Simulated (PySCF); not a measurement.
**Screening table**

Computed, not measured: GIAO B3LYP/pcSseg-1 magnetisability, rotational g tensor and spin-rotation constants, non-relativistic, gas phase in PySCF 2.14.0. Geometry: GFN2-xTB.

Each molecule in one low-energy conformer.

In some of these runs: for an ion the centre-of-mass motion in the field is neglected.

Q: Give the isotropic susceptibility and related values for:
- C=C[C@@H]1C[C@@H]1CSC
- CC/C=C(/C=O)CO
- O[C@@H]1CCC[C@H]2O[C@@H]12
- CC(=S)[c+]1scns1
- C=CCC(=O)OCC
- C=C[C@@H](C)C(=O)OC

A: 
```csv
molecule,"χ, cgs (10⁻⁶ cm³/mol)",magnetisability anisotropy (10⁻³⁰ J/T²)
C=C[C@@H]1C[C@@H]1CSC,-93.9,119
CC/C=C(/C=O)CO,-64.8,406
O[C@@H]1CCC[C@H]2O[C@@H]12,-78.3,155
CC(=S)[c+]1scns1,-63.9,1216
C=CCC(=O)OCC,-69.2,240
C=C[C@@H](C)C(=O)OC,-70.2,308
```

Timing: 6 timed runs behind this (inputs of 12 to 20 atoms) took 25 to 71 s of wall time each (median 31 s), on one thread of various Arm Neoverse and Intel Xeon processors. The hosts were shared, so the times are rough.
